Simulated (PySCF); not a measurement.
Isomers of C5H12N2Si2, one GFN2-xTB conformer each. Single-point energies are computed at PBE0/pcSseg-1 (PySCF, gas phase, no added dispersion term), electronic only.

Question: Rank them by PBE0/pcSseg-1 energy, lowest first (kJ/mol).
A. `[CH:1]#[C:2][CH2:3][C@@H:4]1[CH2:5][SiH2:6][Si@@H:7]([NH2:8])[NH:9]1` with C2–C3–C4–C5 178°, Si6–Si7–N8–H 53° and -84°, C3–C4–C5–Si6 -81°, C4–C5–Si6–Si7 -22°, C5–Si6–Si7–N8 -109°, Si6–Si7–N9–C4 27°
B. `[CH3:1][CH2:2][Si@@H:3]1[NH:4][CH2:5][SiH2:6][C@@H:7]1[C:8]#[N:9]` with C1–C2–Si3–N4 -64°, C2–Si3–N4–C5 -145°, Si3–N4–C5–Si6 32°, N4–C5–Si6–C7 -23°, C5–Si6–C7–C8 131°
C. `[CH2:1]=[CH:2][CH2:3][Si@@H:4]([CH2:5][C:6]#[N:7])[SiH2:8][NH2:9]` with C1–C2–C3–Si4 -102°, C2–C3–Si4–C5 59°, C3–Si4–C5–C6 70°, C3–Si4–Si8–N9 -121°, Si4–Si8–N9–H 51° and -171°
D. `[CH3:1][SiH:2]([CH3:3])[n:4]1[cH:5][cH:6][c:7]([SiH3:8])[n:9]1` with C1–Si2–N4–C5 -49°
E. `[CH3:1][NH:2][Si@H:3]1[CH:4]=[CH:5][Si@H:6]([NH2:7])[CH:8]=[CH:9]1` with C1–N2–Si3–C4 55°, C5–Si6–N7–H 51° and -172°

Answer: B (0.0), D (10.8), E (21.6), C (77.5), A (120.1).

As drawn, the lowest has a C≡N group, which the highest lacks; the highest has a C≡C bond and an Si–Si bond, which the lowest lacks. GFN2-xTB itself gives, in the same order: 82.5, 0.0, 160.1, 189.6, 125.0. GFN2-xTB puts C[SiH](C)n1ccc([SiH3])n1 lowest instead; measured from each level's own lowest isomer, the values differ by up to 138.5 kJ/mol (CN[Si@H]1C=C[Si@H](N)C=C1: 160.1 against 21.6).

Q: Which frontier levels, dipoles and rotational constants go with these structures?

A: 
| SMILES | HOMO (eV, PBE0/pcSseg-1) | LUMO (eV) | dipole (D) | A, B, C (MHz) |
| --- | --- | --- | --- | --- |
| CC[Si@@H]1NC[SiH2][C@@H]1C#N | -7.01 | 0.25 | 4.92 | 1477, 993.9, 657.5 |
| C[SiH](C)n1ccc([SiH3])n1 | -7.22 | 0.16 | 2.55 | 2471, 627.9, 528.9 |
| CN[Si@H]1C=C[Si@H](N)C=C1 | -6.46 | -0.76 | 1.47 | 2598, 673.0, 586.5 |
| C=CC[Si@@H](CC#N)[SiH2]N | -7.25 | -0.61 | 2.75 | 1594, 778.6, 598.8 |
| C#CC[C@@H]1C[SiH2][Si@@H](N)N1 | -6.84 | 0.05 | 1.11 | 1627, 893.7, 665.5 |

Run times: 5 timed runs behind this (PBE0/pcSseg-1 NMR shielding; inputs of 21 atoms) took 40 s to 2.3 min of wall time each (median 1.7 min), on one thread of various Arm Neoverse and Intel Xeon processors (where recorded). Some hosts were shared with other jobs.
